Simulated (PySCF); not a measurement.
Ligands exchanged one at a time, In SiH3-N(CH3)2. Gas-phase values, no solvent. One relaxed conformer stands for each flexible species; it need not be the lowest. Strings in code marks are SMILES.

The LUMO from two functionals at the same geometries (B3LYP-D3(BJ)/def2-SVP), both in PySCF: PBE-D3(BJ)/def2-TZVP and B3LYP-D3(BJ)/def2-TZVP. B3LYP has the VWN-RPA correlation part, as in Gaussian. 

| species | PBE-D3(BJ)/def2-TZVP (eV) | B3LYP-D3(BJ)/def2-TZVP (eV) |
|---|---|---|
| 0 of 3 SiH3 replaced by N(CH3)2 (`[SiH3][In]([SiH3])[SiH3]`) | -3.22 | -2.74 |
| 1 of 3 SiH3 replaced by N(CH3)2 (`[SiH3][In]([N](C)C)[SiH3]` (C–N–In–Si torsion 1°)) | -2.38 | -1.95 |
| 2 of 3 SiH3 replaced by N(CH3)2 (`C[N](C)[In]([SiH3])[N](C)C` (C–N–In–Si torsion 13°, Si–In–N–C torsion -166°)) | -1.70 | -1.27 |
| 3 of 3 SiH3 replaced by N(CH3)2 (`C[N](C)[In]([N](C)C)[N](C)C`) | -1.77 | -1.19 |

Over these rows, drawn at random from the members with no instability flagged (it was tested for open shells, ions and some series alone), PBE minus B3LYP-D3(BJ): mean -0.48 eV, from -0.58 eV to -0.43 eV.
